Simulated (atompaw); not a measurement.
## Pseudopotential generation for osmium: PAW (atompaw), LDA (PW92), scalar-relativistic.

atompaw 4.2.0.5 input, output lines left out:

```
Os 76
LDA-PW scalarrelativistic loggrid 2001 logderivrange -9 5 351
6 6 5 4 0 0
6 1 0
5 2 6
0 0 0
c
c
c
c
v
v
c
c
c
v
v
c
c
v
c
2
2.30 2.00 2.25 1.70
n
n
y
1.55
n
custom polynom2 7 10 vanderbiltortho sinc
3 0 troulliermartins
1.20
1.65
1.95
1.75
2.30
2.30
```

All-electron outer shells of the reference configuration (LDA (PW92), scalar-relativistic, ld1.x):

```csv
shell,level (eV),outermost node (bohr),outermost maximum (bohr)
4d,-272.72,0.21,0.44
5s,-91.84,0.51,0.91
4f,-52.29,–,0.40
5p,-51.05,0.55,1.03
5d,-6.46,0.60,1.36
6s,-6.38,1.20,2.48
6p,-1.39,1.43,3.51
```

What the tests gave:

- Cutoffs needed: 30 Ry and 60 Ry (the cutoffs (Ry, on a coarse ladder) from which the occupation-weighted sum of valence levels, in a spherical-Bessel basis at the reference potential, stays within 10 and 1 mRy of its value at 400 Ry)
- Ghost test: no extra level below or beside the all-electron valence levels (s, p, d, f tested) (spherical-Bessel basis up to 400 Ry, 20 bohr box)
- Lowest eigenvalue of the overlap operator: 0.45 (s channel)
- Overlap eigenvalues printed by atompaw (projector basis): 0.466, 2.61, 10.3, 31, 87.8, 97.3
- Share of each valence orbital outside the PAW sphere: 5s 0 %, 6s 72 %, 5p 1 %, 6p 93 %, 5d 22 %

Generation and tests took about 15 s on one core of a shared server CPU.
